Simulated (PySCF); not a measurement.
Run record: geometry optimisation, `C[P+](C)(C)[S-]->[Au][Br]` (Au(SPMe3)Br).

Method: PBE0-D3(BJ)/def2-SVP geometry optimisation, gas phase, def2 core potentials past Kr (PySCF 2.14.0). Start geometry: GFN2-xTB. The input is one job of a driver script: a line of settings, then coordinates in Å.

Input:
```
{"job": {"xc": "PBE0", "basis": "def2-SVP", "d3": "d3bj", "grid": 1, "maxiter": 30, "shake": 0.03, "kind": "geom"}, "charge": 0, "multiplicity": 1}
Au    -0.914650    -1.770610    -2.014650
S     -1.183650    -2.051830     0.266300
P     -0.237040    -0.315930     0.279390
C     -0.934920     1.172650    -0.362580
C      0.056610     0.052770     2.041390
C      1.505210    -0.268170    -0.393120
H     -0.525310     2.057850     0.034430
H     -2.028400     1.152770    -0.039570
H     -1.005370     1.188410    -1.383450
H      0.595220     1.002700     2.234170
H     -0.940180     0.126250     2.576200
H      0.641230    -0.742260     2.548620
H      1.398540    -0.213410    -1.503890
H      1.983470    -1.182460    -0.051260
H      2.032940     0.558520    -0.005690
Br    -0.478060    -0.801190    -4.159880
```

Output:
```
step   0  E = -3567.94886488  max force = 0.068263
step   1  E = -3567.96797652  max force = 0.024759
step   2  E = -3567.97097246  max force = 0.007685
step   3  E = -3567.97239432  max force = 0.008669
step   4  E = -3567.97335723  max force = 0.011174
step   5  E = -3567.97396889  max force = 0.006721
step   6  E = -3567.97439089  max force = 0.001948
step   7  E = -3567.97455723  max force = 0.002048
step   8  E = -3567.97477839  max force = 0.001248
step   9  E = -3567.97485261  max force = 0.001130
step  10  E = -3567.97490072  max force = 0.001161
step  11  E = -3567.97491981  max force = 0.000866
step  12  E = -3567.97492518  max force = 0.000662
step  13  E = -3567.97492335  max force = 0.000603
step  14  E = -3567.97492522  max force = 0.000366
optimisation converged
```

Energies in Eh; «max force» is the largest Cartesian gradient component in Eh/bohr.

Problem. Give the first gradient maximum in eV/Å.

Solution. With 1 Eh/bohr = 51.422 eV/Å, 3.510 eV/Å.

Problem. How much energy does the optimisation release, in kcal/mol?

Solution. E(step 0) − E(last step) = 0.026060 Eh, which is 16.4 kcal/mol.

In short: final energy -3567.97493 Eh after 14 steps; dipole 11.14 D.

Problem. Where do the atoms end?

Solution. 0.304 Å rms from the input after alignment:
```
atom  x, y, z in Å
Au1   -0.7820   -1.6055   -2.5021
S2    -1.0907   -1.9198   -0.1952
P3    -0.1479   -0.2265    0.3497
C4    -0.9372    1.2787   -0.2706
C5    -0.1658   -0.1175    2.1568
C6     1.5853   -0.1570   -0.1659
H7    -0.4282    2.1712    0.1234
H8    -1.9909    1.2771    0.0417
H9    -0.8959    1.2715   -1.3693
H10    0.3462    0.7942    2.4978
H11   -1.2094   -0.1093    2.5017
H12    0.3356   -1.0027    2.5729
H13    1.6217   -0.1487   -1.2652
H14    2.0976   -1.0590    0.1965
H15    2.0712    0.7438    0.2381
Br16  -0.4438   -1.2246   -4.8439
```

Problem. How long does this job take on one thread, Arm Neoverse V1 (aarch64), shared host? And the peak memory of the process?

Solution. About 7.0 min, with 0.91 GiB resident at the peak, the Python interpreter and its libraries included.
Labels such as C1 count atoms from 1, the log's own numbers from 0.
